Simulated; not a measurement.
Hf35+, configuration [Kr] 4d1.

Method: Dirac Kohn-Sham, PBE, spin-unpolarised, spherical densities, point nucleus; open shells fill j = l - 1/2 first; computed with a radial shooting solver on a logarithmic mesh with Libxc functionals.

Energy parts (hartree):
| part | energy |
|---|---|
| total | -14400.7431 |
| kinetic | 16200.8782 |
| electron-nucleus | -33758.5835 |
| Hartree | 3409.3371 |
| exchange-correlation | -252.3749 |

Orbitals (lengths in bohr, moments of r in powers of bohr; r(90%) holds 90 % of the orbital's charge):
| orbital | occ. | eigenvalue (hartree) | r(90%) |
|---|---|---|---|
| 1s1/2 | 2 | -2449.699 | 0.0345 |
| 2s1/2 | 2 | -463.2474 | 0.124 |
| 2p1/2 | 2 | -444.8541 | 0.110 |
| 2p3/2 | 4 | -401.0312 | 0.120 |
| 3s1/2 | 2 | -145.4280 | 0.302 |
| 3p1/2 | 2 | -137.4088 | 0.294 |
| 3p3/2 | 4 | -127.7809 | 0.313 |
| 3d3/2 | 4 | -114.4390 | 0.284 |
| 3d5/2 | 6 | -112.3241 | 0.290 |
| 4s1/2 | 2 | -64.90142 | 0.599 |
| 4p1/2 | 2 | -61.49736 | 0.602 |
| 4p3/2 | 4 | -58.56198 | 0.630 |
| 4d3/2 | 1 | -53.05555 | 0.629 |
| 4d5/2 | 0 | -52.42616 | 0.637 |
| 4f5/2 | 0 | -46.00643 | 0.604 |
| 4f7/2 | 0 | -45.83630 | 0.607 |
| 5s1/2 | 0 | -36.53989 | 1.01 |
| 5p1/2 | 0 | -34.94412 | 1.03 |
| 5p3/2 | 0 | -33.70549 | 1.07 |
| 5d3/2 | 0 | -31.14575 | 1.09 |
| 5d5/2 | 0 | -30.87240 | 1.10 |

The highest occupied level is 4d3/2 at -1443.7 eV. For comparison, the ionisation energy in NIST's Atomic Spectra Database is 1467 eV (theoretical). In exact Kohn-Sham theory the highest level is minus the ionisation energy, but local and semilocal functionals leave it too shallow, through self-interaction and a potential that decays too fast; potentials with the right tail come closer. Summed over all electrons, <r^2> = 2.746 bohr^2, which gives a Langevin (diamagnetic) susceptibility term of -2.17 x 10^-6 cm^3/mol.

Beside tabulated values, note that spin-unpolarised runs miss the spin-polarisation part of the exchange energy of open shells.

Run time: the run behind this took 0.11 s of wall time on one thread (processor not recorded).
